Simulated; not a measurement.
Reactions of BClH6Si2, SMILES `B[SiH2][SiH2]Cl`.

Calculated with an electronic-structure code (gas phase, PBE0-D4/def2-TZVP geometries, no zero-point term in ΔE). CCSD(T)/CBS adds triple-zeta CCSD(T) − MP2 to the extrapolated MP2 energy (def2 sets, frozen cores). This one scheme is used for every species. Functionals use def2-TZVPP. B3LYP here is the variant with VWN-RPA as its local correlation; programs differ in this. Open shells (•) are unrestricted, without spin–orbit coupling. def2 core potentials past Kr. For Te outer-core shells are correlated without core-valence functions, which leaves a few kJ/mol of doubt a bond. Each species was taken in one conformer, which may not be the lowest. Close contacts that the SMILES don't draw, and that count in the energies: Cl···B 2.28 Å in `B[SiH2][SiH2]Cl`; F···B 1.84 Å in `B[SiH2][SiH2]CF`.

| reaction | PBE-D4 (kcal/mol) | B3LYP-D4 (kcal/mol) | B2PLYP (kcal/mol) | ωB97M-V (kcal/mol) | CCSD(T)/CBS(def2) (kcal/mol) |
| --- | --- | --- | --- | --- | --- |
| `B[SiH2][SiH2]Cl` + H₂O → `O[SiH2][SiH2]Cl` + BH₃ | -14.5 | -23.8 | -25.2 | -22.2 | -22.2 |
| `B[SiH2][SiH2]Cl` + `FCCl` → `B[SiH2]C(F)Cl` + `[SiH3]Cl` | 11.3 | 4.7 | 3.6 | 5.0 | 4.8 |
| `B[SiH2][SiH2]Cl` + `CF` → `B[SiH2][SiH2]CF` + HCl | 22.4 | 22.3 | 22.8 | 22.0 | 22.5 |
| `B[SiH2][SiH2]Cl` → `[SiH3][SiH2]BCl` | -3.0 | -5.0 | -5.5 | -2.7 | -4.0 |
| `B[SiH2][SiH2]Cl` + H–F → `BF` + `[SiH3][SiH2]Cl` | -34.1 | -41.6 | -43.2 | -39.9 | -38.8 |
| `B[SiH2][SiH2]Cl` + `CS[SiH2]O` → `BO[SiH2]SC` + `[SiH3][SiH2]Cl` | -31.6 | -39.1 | -39.8 | -37.1 | -37.4 |
| `B[SiH2][SiH2]Cl` + `F[SiH2][SiH3]` → `B[SiH2][SiH3]` + `F[SiH2][SiH2]Cl` | 1.3 | -2.4 | -2.7 | -0.4 | -1.7 |
| `B[SiH2][SiH2]Cl` + H₂ → `B[SiH2][SiH3]` + HCl | 17.7 | 14.2 | 13.1 | 16.3 | 15.0 |
| `B[SiH2][SiH2]Cl` + `N[SiH2][TeH]` → `B[Te][SiH2]N` + `[SiH3][SiH2]Cl` | -19.3 | -22.9 | -24.2 | -20.7 | -23.4 |
| `B[SiH2][SiH2]Cl` → `[BH2]`• + `[SiH2][SiH2]Cl`• | 88.8 | 83.2 | 82.4 | 89.6 | 87.0 |

Largest T1 diagnostic: 0.014, for `B[Te][SiH2]N`.

Wall-clock times of runs on species here (2 to 13 atoms): PBE-D4/def2-TZVPP single point (24 runs), 0.1 to 4.7 s each; PBE0-D4/def2-TZVPP single point (24 runs), 0.05 to 6.5 s each; B97M-V/def2-TZVPP single point (20 runs), 0.15 to 18 s each; wB97M-V/def2-TZVPP single point (24 runs), 0.15 to 21 s each; PBE0-D4/def2-TZVP relaxation (23 runs), 0.15 to 78 s each; PBE0-D4/def2-TZVP vibrational analysis (20 runs), 0.15 s to 3.5 min each. They ran on 2 to 4 threads of various AMD EPYC and Arm Neoverse processors (where recorded). Some hosts were shared with other jobs. The program was a development build.
